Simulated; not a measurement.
Results of a calculation; reference values are marked as such.
All-electron atom: Cf XXVII in [Xe] 4f14 5d4.

Level of theory: scalar-relativistic Kohn-Sham, LDA (Slater exchange, VWN5 correlation), spin-polarised, spherical densities, finite nucleus; open shells are filled with parallel spins first (spin-orbit coupling, left out, can overturn this in heavy ions); Fermi nuclear charge, rms radius 5.84 fm (estimated from 0.836 A^(1/3) + 0.57 fm) (a radial shooting solver on a logarithmic mesh with Libxc functionals).

Energy parts (hartree):
total: -32634.2638
kinetic: 39487.5374
electron-nucleus: -81798.2464
Hartree: 10162.7317
exchange-correlation: -486.2865

Orbitals (lengths in bohr, moments of r in powers of bohr; <r^-3> diverges for s and p1/2; r(max) is where P^2 peaks):
orbital  occ.  eigenvalue (hartree)  <r^-3>       <r^4>    r(max)
1s up       1             -5000.723       -   1.392e-07  0.007219
1s down     1             -5000.721       -   1.392e-07  0.007219
2s up       1             -978.9523       -  0.00001844   0.04373
2s down     1             -978.9048       -  0.00001844   0.04373
2p up       3             -799.3702   62410  0.00001795   0.03807
2p down     3             -799.3275   62410  0.00001795   0.03807
3s up       1             -270.5846       -   0.0006469    0.1243
3s down     1             -270.5575       -   0.0006468    0.1243
3p up       3             -221.4310   15540   0.0008100    0.1286
3p down     3             -221.4027   15550   0.0008098    0.1286
3d up       5             -182.8022    1626   0.0006297    0.1054
3d down     5             -182.7635    1626   0.0006296    0.1054
4s up       1             -89.16255       -     0.01247    0.2752
4s down     1             -89.11557       -     0.01246    0.2752
4p up       3             -73.04626    4279     0.01774    0.2970
4p down     3             -72.99859    4279     0.01770    0.2970
4d up       5             -58.29164   415.3     0.02147    0.2989
4d down     5             -58.23625   415.5     0.02138    0.2989
4f up       7             -43.24983   96.31     0.02122    0.2550
4f down     7             -43.19356   96.47     0.02105    0.2550
5s up       1             -37.79080       -      0.1741    0.5527
5s down     1             -37.59188       -      0.1730    0.5516
5p up       3             -32.20375    1270      0.2582    0.6092
5p down     3             -31.98092    1277      0.2575    0.6080
5d up       4             -26.61568   117.7      0.3732    0.6600
5d down     0             -26.38519   118.1      0.3740    0.6590

The highest occupied level is 5d up at -724.25 eV. The density falls to 0.001 e/bohr^3 at r = 1.55 bohr. The spin density at the nucleus is -138.9 e/bohr^3 (1s -7.8, 2s -32.1, 3s 1.5, 4s 13.8, 5s -114.4). Summed over all electrons, <r^2> = 9.382 bohr^2, which gives a Langevin (diamagnetic) susceptibility term of -7.43 x 10^-6 cm^3/mol.

The run behind this took 0.28 s of wall time on one thread (processor not recorded).
